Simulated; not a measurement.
Total energies of C2H5FSn.

```xyz
9

F     0.5307   -0.8960   -1.7387
C     0.6152   -0.6366   -0.4460
C    -0.3792   -0.9746    0.3955
Sn   -1.0679    1.4891    0.3191
H     1.5570   -0.1859   -0.1567
H    -1.2421   -1.5206    0.0371
H    -0.1994   -0.9160    1.4610
H    -0.1745    1.7843   -1.1766
H     0.3602    1.8563    1.3052
```

Charge 0, multiplicity 1. Correlated methods include outer-core shells of Sn, which these sets cover unevenly. Sn takes the def2 core potential. The bonds changed during the relaxation, so this is another structure than the one it started from. All single points use the PBE0-D4/def2-TZVP geometry. Basis def2-TZVPP.

RPA on PBE orbitals: Hartree–Fock energy of these orbitals -391.38277 Eh, correlation -1.40936 Eh (frozen core).

```
             functional  energy without D4 (Eh)  D4 term (kJ/mol)
            LDA (SPW92)              -391.65563                 –
                    PBE              -393.17081             -18.0
                 revPBE              -393.36813             -54.3
                   BLYP              -393.27929             -39.8
                 r2SCAN              -393.36636              -4.1
                 B97M-V              -393.34433                 –
                   PBE0              -393.18570             -15.1
                  B3LYP              -393.45844             -29.3
                r2SCANh              -393.34441              -4.4
                r2SCAN0              -393.31280              -4.9
HSE06 (plane-wave form)              -393.17531             -14.1
                  BHLYP              -393.21350             -23.1
              CAM-B3LYP              -393.28843             -15.4
                LC-ωPBE              -393.29273                 –
                ωB97X-V              -393.29425                 –
                ωB97M-V              -393.25496                 –
                 B2PLYP              -393.03681                 –
               PBE-QIDH              -392.95983                 –
```

B3LYP takes the VWN-RPA correlation (the form of Gaussian; ORCA's B3LYP/G). HSE06 is the plane-wave form, built on full-range PBE exchange. The double hybrids freeze the cores in their second-order part.

LC-ωPBE has ω = 0.4 bohr⁻¹.

Wall-clock times of runs on this molecule (9 atoms): LC-wPBE/def2-TZVPP single point, 1.7 s; PBE0-D4/def2-TZVPP single point, 1.8 s; wB97X-V/def2-TZVPP single point, 5 s; wB97M-V/def2-TZVPP single point, 7.5 s; PBE0-D4/def2-TZVP relaxation, 27 s; PBE0-D4/def2-TZVP vibrational analysis, 77 s. They ran on 4 threads of Arm Neoverse V2. The hosts were shared, and the program was a development build.
